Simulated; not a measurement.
Compare A (`CS[Si]O[SiH3]`) with its isomer B (`O[SiH]1CS[SiH2]1`).

Gas-phase electronic energies from the program, PBE0-D4/def2-TZVP geometries. CCSD(T)/CBS is the MP2 limit (def2-TZVPP, def2-QZVPP) plus CCSD(T) − MP2 in def2-TZVPP, frozen cores. Functionals use def2-TZVPP. B3LYP here is the variant with VWN-RPA as its local correlation; programs differ in this. One conformer a species, not always the lowest.

Problem. Which isomer does CCSD(T)/CBS put lower? Give the gap. (An estimate is asked.)

Solution. The program gave: A, by 9.2 kcal/mol.

Problem. Give E(B) − E(A) in kcal/mol with HF/def2-TZVPP, MP2/def2-TZVPP, B3LYP, PBE-D4, r2SCAN-D4, CCSD(T)/def2-TZVPP, B2PLYP. (An estimate is asked.)

Solution. Computed: HF/def2-TZVPP 16.4, MP2/def2-TZVPP 8.6, B3LYP 14.8, PBE-D4 6.4, r2SCAN-D4 7.1, CCSD(T)/def2-TZVPP 10.7, B2PLYP 13.0. None reverses the order clearly.

Largest T1 diagnostic: 0.014.

The D4 term adds −1.0 kcal/mol with B3LYP and −0.5 kcal/mol with PBE0; it sums over pairs of atoms, weighted by their polarisabilities, and B3LYP, whose exchange is more repulsive, gets the larger term. In def2-TZVPP, CCSD(T) changes the Hartree–Fock value by −5.7 kcal/mol (the triples alone add −0.8 kcal/mol) and MP2 changes it by −7.8 kcal/mol.

Wall-clock times of runs on species here (11 atoms): PBE-D4/def2-TZVPP single point (2 runs), 2.2 to 2.6 s each; r2SCAN-D4/def2-TZVPP single point (2 runs), 3.4 to 4.9 s each; PBE0-D4/def2-TZVP relaxation (2 runs), 38 to 46 s each; PBE0-D4/def2-TZVP vibrational analysis, 2.1 min. They ran on 4 threads of Arm Neoverse V2 or Intel Xeon Platinum 8488C. The hosts were shared, and the program was a development build.
